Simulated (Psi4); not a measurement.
H$_{2}$BClF$_{2}$S (SMILES FB(F)Cl.S), singlet, at the geometry of the source list; MP3/cc-pVDZ in Psi4.

Here is a job for Psi4.
```
memory 2 GB

molecule mol {
0 1
  B     0.842900    0.562700   -0.165600
  F     1.728300   -0.239600   -0.735300
  F     0.853400    0.550200    1.165200
  Cl    0.270200    1.975200   -1.003000
  S    -1.100600   -0.958200   -0.354100
  H    -0.729000   -1.709900    0.682700
  H    -1.865200   -0.180400    0.410100
}

set basis cc-pvdz
set reference rhf
set freeze_core true

energy('mp3')
print_variables()
```

It wrote (shortened):

```
    Information: MP3 default algorithm changed to DF in August 2020. Use `set mp_type conv` for previous behavior.
    For method 'MP3', SCF Algorithm Type (re)set to DISK_DF.

   => Loading Basis Set <=

    Name: CC-PVDZ
    Role: ORBITAL
    Keyword: BASIS

         ---------------------------------------------------------
                                   SCF
               by Justin Turney, Rob Parrish, Andy Simmonett
                          and Daniel G. A. Smith
                              RHF Reference
         ---------------------------------------------------------

  ==> Geometry <==

    Molecular point group: c1
    Full point group: C1

    Geometry (in Angstrom), charge = 0, multiplicity = 1:

       Center              X                  Y                   Z               Mass
    ------------   -----------------  -----------------  -----------------  -----------------
         B            0.588806567483     0.150488397168     0.164584462107    11.009305360000
         F            1.474206567483    -0.651811602832    -0.405115537893    18.998403162730
         F            0.599306567483     0.137988397168     1.495384462107    18.998403162730
         CL           0.016106567483     1.562988397168    -0.672815537893    34.968852682000
         S           -1.354693432517    -1.370411602832    -0.023915537893    31.972071174400
         H           -0.983093432517    -2.122111602832     1.012884462107     1.007825032230
         H           -2.119293432517    -0.592611602832     0.740284462107     1.007825032230

  Running in c1 symmetry.

  Rotational constants: A =      0.11652  B =      0.06942  C =      0.05823 [cm^-1]
  Rotational constants: A =   3493.24038  B =   2081.20790  C =   1745.78071 [MHz]
  Nuclear repulsion =  280.357521926879485

  Charge       = 0
  Multiplicity = 1
  Electrons    = 58
  Nalpha       = 29
  Nbeta        = 29

  ==> Algorithm <==

  SCF Algorithm Type is DISK_DF.
  DIIS enabled.
  MOM disabled.
  Fractional occupation disabled.
  Guess Type is SAD.
  Energy threshold   = 1.00e-08
  Density threshold  = 1.00e-08
  Integral threshold = 1.00e-12

  ==> Primary Basis <==

  Basis Set: CC-PVDZ
    Blend: CC-PVDZ
    Number of shells: 40
    Number of basis functions: 88
    Number of Cartesian functions: 93
    Spherical Harmonics?: true
    Max angular momentum: 2

   => Loading Basis Set <=

    Name: (CC-PVDZ AUX)
    Role: JKFIT
    Keyword: DF_BASIS_SCF

  ==> Integral Setup <==

  ==> DiskDFJK: Density-Fitted J/K Matrices <==

    J tasked:                  Yes
    K tasked:                  Yes
    wK tasked:                  No
    Integrals threads:           1
    Algorithm:                Core
    Integral Cache:           SAVE
    Schwarz Cutoff:          1E-12
    Fitting Condition:       1E-10

   => Auxiliary Basis Set <=

  Basis Set: (CC-PVDZ AUX)
    Blend: CC-PVDZ-JKFIT
    Number of shells: 162
    Number of basis functions: 480
    Number of Cartesian functions: 553
    Spherical Harmonics?: true
    Max angular momentum: 3

  Minimum eigenvalue in the overlap matrix is 1.2975685065E-02.
  Reciprocal condition number of the overlap matrix is 3.2867879161E-03.
    Using symmetric orthogonalization.

  ==> Pre-Iterations <==

  SCF Guess: Superposition of Atomic Densities via on-the-fly atomic UHF (no occupation information).

   -------------------------
    Irrep   Nso     Nmo
   -------------------------
     A         88      88
   -------------------------
    Total      88      88
   -------------------------

  ==> Iterations <==

                           Total Energy        Delta E     RMS |[F,P]|

   @DF-RHF iter SAD: -1081.18496081576200   -1.08118e+03   0.00000e+00
   @DF-RHF iter   1: -1081.83992650958044   -6.54966e-01   4.86033e-03 ADIIS/DIIS
   @DF-RHF iter   2: -1081.90797390176135   -6.80474e-02   2.75635e-03 ADIIS/DIIS
   @DF-RHF iter   3: -1081.92702683521293   -1.90529e-02   3.86190e-04 ADIIS/DIIS
[...]
  @DF-RHF Final Energy: -1081.92831927939915
    Total Energy =                      -1081.9283192793991475
  DIE_IF_NOT_CONVERGED          => (empty)
[...]
  PE                            => (empty)
  PPL_TYPE                      => (empty)
  PRINT                         => (empty)
  PRINT_NOONS                   => (empty)
  PROPERTIES                    => (empty)
  PROPERTIES_ORIGIN             => (empty)
  PUREAM                        => (empty)
  QCHF                          => (empty)
  QC_MODULE                     => (empty)
  RAS1                          => (empty)
  RAS2                          => (empty)
  RAS3                          => (empty)
  RAS4                          => (empty)
  READ_SCF_3INDEX               => (empty)
  REGULARIZATION                => (empty)
  REG_PARAM                     => (empty)
  RELATIVISTIC                  => (empty)
  REMP_A                        => (empty)
  RESTRICTED_DOCC               => (empty)
  RESTRICTED_UOCC               => (empty)
  RMS_MOGRAD_CONVERGENCE        => (empty)
  R_CONVERGENCE                 => (empty)
  SCF_TYPE                      => DISK_DF         !
  SCREENING                     => (empty)
  SCS_TYPE                      => (empty)
  SOCC                          => (empty)
  SOS_TYPE                      => (empty)
  TRIPLES_IABC_TYPE             => (empty)
  WFN                           => (empty)
  WFN_TYPE                      => DF-OMP3         !
  WRITER_FILE_LABEL             => (empty)
  ZORA_BASIS_TOLERANCE          => (empty)
  ZORA_NR_DEBUG                 => (empty)
  ZORA_PRUNING_SCHEME           => (empty)
  ZORA_RADIAL_POINTS            => (empty)
  ZORA_SPHERICAL_POINTS         => (empty)

	For this residual convergence, default PCG convergence is:     1.00e-07
	For this energy convergence, default residual convergence is:     3.16e-07

 ==============================================================================
 ==============================================================================
 ==============================================================================

                     DF-MP3
              Program Written by Ugur Bozkaya
              Latest Revision September 9, 2017

 ==============================================================================
 ==============================================================================
 ==============================================================================

	MO spaces...

	 FC   OCC   VIR   FV
	----------------------
	 13   16    59    0

	Number of basis functions in the DF-CC basis: 348

	Total memory requirement for DF+CC int:     39.62 MB

	Computing DF-MP2 energy ...
	=======================================================================
	Nuclear Repulsion Energy (a.u.)    :   280.35752192687954
	DF-HF Energy (a.u.)                : -1081.92831927939915
	REF Energy (a.u.)                  : -1081.92831927939915
	DF-MP2 Correlation Energy (a.u.)   :    -0.73756176992775
	DF-MP2 Total Energy (a.u.)         : -1082.66588104932680
	=======================================================================

	=======================================================================
	================ MP3 FINAL RESULTS ====================================
	=======================================================================
	Nuclear Repulsion Energy (a.u.)    :   280.35752192687954
	SCF Energy (a.u.)                  : -1081.92831927939915
	REF Energy (a.u.)                  : -1081.92831927939915
	3rd Order Energy (a.u.)            :    -0.02840163623591
	DF-MP2.5 Correlation Energy (a.u.) :    -0.75176258804561
	DF-MP2.5 Total Energy (a.u.)       : -1082.68008186744464
	DF-MP3 Correlation Energy (a.u.)   :    -0.76596340616352
	DF-MP3 Total Energy (a.u.)         : -1082.69428268556271
	=======================================================================

  Variable Map:
  ----------------------------------------------------------------------------
[...]
  Array Variable Map:
  ----------------------------------------------------------------------------
[...]
[...]
```
